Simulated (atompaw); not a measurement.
## Building the PAW (atompaw) potential for molybdenum (PBE, scalar-relativistic).

atompaw 4.2.0.5 was run on this input:

```
Mo 42
GGA-PBE scalarrelativistic loggrid 1500 logderivrange -2 5 176
5 5 4 0 0 0
5 0 1
5 1 0
4 2 5
0 0 0
c
c
c
c
v
c
c
c
v
c
v
2
3.00 2.70 2.70 2.45
y
2.5
n
y
2.9
n
y
5.1
n
bloechl sinc
bessel
PWSCFOUT
UPFDX 0.0125d0 UPFXMIN -7.d0 UPFZMESH 42.d0
END
```

Command:

```bash
atompaw < Mo.input > Mo.log
```

The program printed (summary file):

```
Completed calculations for Mo (AE)

 Exchange-correlation type: GGA, Perdew-Burke-Ernzerhof

 Radial integration grid is logarithmic
 r0 =   2.0453037E-04 h =   8.5902757E-03   n =      1500 rmax =   8.0000000E+01

 Scalar relativistic calculation

 AEatom converged in  34 iterations
   nz     =  42.00
   delta  =       1.449214460970E-16

 All Electron Orbital energies:
  n  l      occupancy      energy
  1  0      2.0000000E+00 -1.4569408E+03
  2  0      2.0000000E+00 -2.0576913E+02
  3  0      2.0000000E+00 -3.5024544E+01
  4  0      2.0000000E+00 -4.7294282E+00
  5  0      1.0000000E+00 -3.0036369E-01
  2  1      6.0000000E+00 -1.8395012E+02
  3  1      6.0000000E+00 -2.7873950E+01
  4  1      6.0000000E+00 -2.8286402E+00
  5  1      0.0000000E+00 -7.6682880E-02
  3  2      1.0000000E+01 -1.6241659E+01
  4  2      5.0000000E+00 -2.7584139E-01

 Total energy
   Total                    :    -8097.23876949953956

 ---
 Completed calculations for Mo (SC)

 Exchange-correlation type: GGA, Perdew-Burke-Ernzerhof

 Radial integration grid is logarithmic
 r0 =   2.0453037E-04 h =   8.5902757E-03   n =      1500 rmax =   8.0000000E+01

 Scalar relativistic calculation

 SCatom converged in   1 iterations
   nz     =  42.00
   delta  =       5.882247503224E-17

 Valence Electron Orbital energies:
  n  l      occupancy      energy
   5  0      1.0000000E+00 -3.0036369E-01
   5  1      0.0000000E+00 -7.6682880E-02
   4  2      5.0000000E+00 -2.7584139E-01

 Total energy
   Total                    :    -8097.23876949892656
   Valence                  :     -256.22273178365077

 PAW parameters:
       lmax =            2
         rc =    3.0055958373128777
        irc =         1118
   rc_shape =    2.7111831677728420
    rc_vloc =    2.7111831677728420
    rc_core =    2.4667083846664530
   Vloc: truncated form - Vps(r)=A.sin(qr)/r for r<rc
   Projector type: Bloechl + Gram-Schmidt ortho.
   Sinc^2 compensation charge shape zeroed at   2.7112E+00

 Number of basis functions     6
 No.   n  nodes  l      Energy         Cp coeff         Occ
  1    5    4    0   -0.3003637E+00 -0.4079548E+01  0.1000000E+01
  2  999    5    0    0.2500000E+01 -0.6465496E+01  0.0000000E+00
  3    5    3    1   -0.7668288E-01 -0.6383346E+01  0.0000000E+00
  4  999    4    1    0.2900000E+01 -0.6675525E+01  0.0000000E+00
  5    4    1    2   -0.2758414E+00  0.6974480E+01  0.5000000E+01
  6  999    2    2    0.5100000E+01 -0.1005299E+02  0.0000000E+00

 Eigenvalues of overlap operator (in the basis of projectors):
    1        9.45966064E-02
    2        1.34873066E-01
    3        5.43295182E-01
    4        3.41060970E+00
    5        2.21701981E+01
    6        6.20124013E+01

 Orbital leakage outside PAW augmentation regions
   orb  is_core?  %out_of_sphere
   1 0    T           0.00
   2 0    T           0.00
   3 0    T           0.00
   4 0    T           0.04
   5 0    F          62.84
   2 1    T           0.00
   3 1    T           0.00
   4 1    T           0.29
   5 1    F          88.41
   3 2    T           0.00
   4 2    F          14.26

 Summary of PAW energies
   Total valence energy     :   -256.22273439144351
   Smooth energy            :      9.83939621993471
   One center               :   -266.06213061137822
   Smooth kinetic           :      8.25680551857604
   Vloc energy              :      1.91343639011847
   Smooth exch-corr         :     -3.63862617634328
   One-center xc            :   -243.27692739738109
```

The run took about 8 s on one core of a shared server CPU.
